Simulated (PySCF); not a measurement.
Field gradients from PBE0/pcSseg-1 densities (PySCF, non-relativistic) at GFN2-xTB geometries, isolated species, one conformer each; χzz is the principal value of largest magnitude, with Q(14N) = 0.02044 b, Q(17O) = −0.0256 b. Where η is near 1, a small change in the tensor can flip the sign of χzz. GFN2-xTB bond lengths can be off by several hundredths of an ångström, more for odd bonds, and the gradients follow them. The small basis limits the accuracy of the gradients.

Q: These 14N couplings (χzz in MHz, η) are listed in rising order: (-5.500, 0.39); (-4.807, 0.07); (-4.397, 0.89); (-3.883, 0.23); (-2.286, 0.17); (3.141, 0.94). Assign them to: the pyridine-type nitrogen of `Cc1ccpcn1`; N8 (pyridine-type nitrogen) in `[CH3:1][CH2:2][n:3]1[cH:4][cH:5][c:6]([F:7])[n:8]1`; the pyrrole-type nitrogen of `C=Pn1cccc1`; the amide nitrogen of `C#CCCCNC(C)=O`; N5 (pyrrole-type nitrogen) in `[CH3:1][c:2]1[cH:3][n:4][n:5]([CH3:6])[c:7]1[F:8]`; the nitrogen bonded to P and H of `C=C[C@@H]1C[P@@]1(=N)CO`.

A: -5.500 MHz, η 0.39: the pyridine-type nitrogen of `Cc1ccpcn1`; -4.807 MHz, η 0.07: the amide nitrogen of `C#CCCCNC(C)=O`; -4.397 MHz, η 0.89: N8 (pyridine-type nitrogen) in `[CH3:1][CH2:2][n:3]1[cH:4][cH:5][c:6]([F:7])[n:8]1`; -3.883 MHz, η 0.23: N5 (pyrrole-type nitrogen) in `[CH3:1][c:2]1[cH:3][n:4][n:5]([CH3:6])[c:7]1[F:8]`; -2.286 MHz, η 0.17: the pyrrole-type nitrogen of `C=Pn1cccc1`; 3.141 MHz, η 0.94: the nitrogen bonded to P and H of `C=C[C@@H]1C[P@@]1(=N)CO`.

Question: Rank these 17O sites by the size of the quadrupole coupling, smallest first.
A. The aldehyde oxygen of `CNc1ccsc1C=O`
B. The phosphoryl oxygen of `CC[P@@](C)(=O)CC#N`
C. The alcohol oxygen of `C=C[C@@H]1C[P@@]1(=N)CO`
D. The sulfonyl oxygen of `C#Cc1cccc(S(=O)(=O)Cl)c1`
E. The siloxane oxygen of `C[SiH2][SiH2]O[SiH2]CCl`
F. The amide oxygen of `C#CCN(C)C(=O)CC`

Answer: B (4.952 MHz), E (6.677 MHz), D (7.811 MHz), F (9.389 MHz), A (10.55 MHz), C (11.94 MHz).

All sites together:

| nucleus | site | Vzz (au) | η | χzz (MHz) |
| --- | --- | --- | --- | --- |
| 14N | the pyridine-type nitrogen of Cc1ccpcn1 | -1.145 | 0.39 | -5.500 |
| 14N | N8 (pyridine-type nitrogen) in [CH3:1][CH2:2][n:3]1[cH:4][cH:5][c:6]([F:7])[n:8]1 | -0.916 | 0.89 | -4.397 |
| 14N | the pyrrole-type nitrogen of C=Pn1cccc1 | -0.476 | 0.17 | -2.286 |
| 14N | the amide nitrogen of C#CCCCNC(C)=O | -1.001 | 0.07 | -4.807 |
| 14N | N5 (pyrrole-type nitrogen) in [CH3:1][c:2]1[cH:3][n:4][n:5]([CH3:6])[c:7]1[F:8] | -0.808 | 0.23 | -3.883 |
| 14N | the nitrogen bonded to P and H of C=C[C@@H]1C[P@@]1(=N)CO | 0.654 | 0.94 | 3.141 |
| 17O | the aldehyde oxygen of CNc1ccsc1C=O | -1.755 | 0.13 | 10.55 |
| 17O | the alcohol oxygen of C=C[C@@H]1C[P@@]1(=N)CO | -1.985 | 0.91 | 11.94 |
| 17O | the phosphoryl oxygen of CC[P@@](C)(=O)CC#N | 0.823 | 0.09 | -4.952 |
| 17O | the amide oxygen of C#CCN(C)C(=O)CC | -1.561 | 0.06 | 9.389 |
| 17O | the siloxane oxygen of C[SiH2][SiH2]O[SiH2]CCl | 1.110 | 0.15 | -6.677 |
| 17O | the sulfonyl oxygen of C#Cc1cccc(S(=O)(=O)Cl)c1 | 1.299 | 0.20 | -7.811 |

Time and hardware: 11 timed runs behind this (PBE0/pcSseg-1 NMR shielding; inputs of 13 to 20 atoms) took 35 s to 3 min of wall time each (median 50 s), on one thread of various Arm Neoverse and Intel Xeon processors (where recorded). Some hosts were shared with other jobs.
